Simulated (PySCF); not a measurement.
Changes within a family of molecules, several properties at once.

PySCF, CAM-B3LYP/def2-SVPD, density fitting, gas phase; each molecule at its own PBE0-D3(BJ)/def2-SVP geometry, one conformer. Singlet excitations by full TDDFT with frozen cores and triplets by Tamm–Dancoff TDDFT. 

Reference: `[H][Ge]([H])([H])[CH2]C=C`, with HOMO energy -8.42 eV, LUMO energy 0.93 eV, lowest singlet excitation 6.73 eV, lowest triplet excitation 4.20 eV, mean polarisability 71.6 au and dipole moment 0.47 D.

Changes against it:

```
                  molecule  Δ HOMO energy (eV)  Δ LUMO energy (eV)  Δ lowest singlet excitation (eV)  Δ lowest triplet excitation (eV)  Δ mean polarisability (au)  Δ dipole moment (D)
   [H][Ge]([H])([H])[NH]CC               +0.65               +0.09                             -1.16                             +1.08                        -5.1                +0.17
[H][Ge]([H])([H])[N]1CCCC1               +0.90               +0.11                             -1.17                             +1.16                       +14.2                +0.09
[H][Ge]([H])([H])[O]C(C)=O               -1.16               -0.21                             -0.77                             +1.27                       -10.2                +1.14
[H][Ge]([H])([H])[N](CC)CC               +1.03               +0.09                             -1.19                             +1.12                       +18.4                +0.09
```

Rows whose labels were lost:

| row | Δ HOMO energy (eV) | Δ LUMO energy (eV) | Δ lowest singlet excitation (eV) | Δ lowest triplet excitation (eV) | Δ mean polarisability (au) | Δ dipole moment (D) |
| --- | --- | --- | --- | --- | --- | --- |
| P | +0.91 | +0.04 | -1.27 | +1.06 | -4.7 | -0.05 |
| Q | +0.47 | +0.03 | -0.84 | +1.40 | +17.7 | +0.38 |

Question: Which row belongs to which of `[H][Ge]([H])([H])[NH]C(C)(C)C` and `[H][Ge]([H])([H])[N](C)C`?

Answer: P = `[H][Ge]([H])([H])[N](C)C` and Q = `[H][Ge]([H])([H])[NH]C(C)(C)C`. P and Q are told apart most clearly by the mean polarisability (-4.7 against +17.7 au); P comes close to the labelled row of `[H][Ge]([H])([H])[NH]CC` in every column.

Question: Which row has the smallest HOMO–LUMO gap and which the largest, and does the HOMO or the LUMO shift more there?

Answer: Smallest, counted from the reference: `[H][Ge]([H])([H])[N](CC)CC`, -0.94 eV (HOMO +1.03, LUMO +0.09), the larger shift being that of the HOMO. Largest: `[H][Ge]([H])([H])[O]C(C)=O`, +0.95 eV (HOMO -1.16, LUMO -0.21), the larger shift being that of the HOMO.

Time and hardware: 7 timed runs behind this (TDDFT CAM-B3LYP/def2-SVPD; inputs of 11 to 19 atoms) needed 23 s to 1.9 min of wall time each (median 79 s), on one thread of various Arm Neoverse and Intel Xeon processors. The hosts were shared with other jobs.
